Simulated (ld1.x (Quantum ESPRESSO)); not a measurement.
**PBEsol ultrasoft dataset for neodymium, scalar-relativistic all-electron reference.**

Nd, ultrasoft, made with ld1.x (Quantum ESPRESSO) 7.5 (PBEsol, scalar-relativistic). Core [Kr], reference 4d10 4f4 5s2 5p6 5d0 6s2 6p0. Waves: 5s (bound): rcut 2.45, rcutus 2.65 bohr; 6s (bound): rcut 2.45, rcutus 2.65 bohr; 5p (bound): rcut 3.05, rcutus 3.20 bohr; 6p (bound, empty): rcut 3.05, rcutus 3.20 bohr; 4d (bound): rcut 1.30, rcutus 1.45 bohr; 5d (bound, empty): rcut 1.30, rcutus 1.45 bohr; 4f (bound): rcut 1.05, rcutus 1.20 bohr; 4f channel at 3.55 Ry: rcut 1.05, rcutus 1.20 bohr. Local part: all-electron potential smoothed inside 0.95 bohr (lloc = -1). Core correction: Bessel-smoothed model core, default radius (core density twice the valence density). Augmentation charge: PSQ, radius 0.85 bohr.

All-electron outer shells of the reference configuration (PBEsol, scalar-relativistic, ld1.x):

```csv
shell,level (eV),outermost node (bohr),outermost maximum (bohr)
4s,-302.50,0.31,0.57
4p,-225.70,0.32,0.59
4d,-116.57,0.29,0.62
5s,-40.49,0.72,1.32
5p,-22.10,0.77,1.50
6s,-3.52,1.77,3.78
5d,-1.93,0.88,2.24
4f,-1.79,–,0.67
6p,-1.22,2.14,5.04
```

Task: Is a potential produced?

Result: No. ld1.x (Quantum ESPRESSO) 7.5 stopped with "chargeps: negative rho": the spherical valence density built from the smooth waves and the augmentation charge turned negative at some radius.

The calculation behind this lasted 0.8 s of wall time on one thread (processor not recorded).
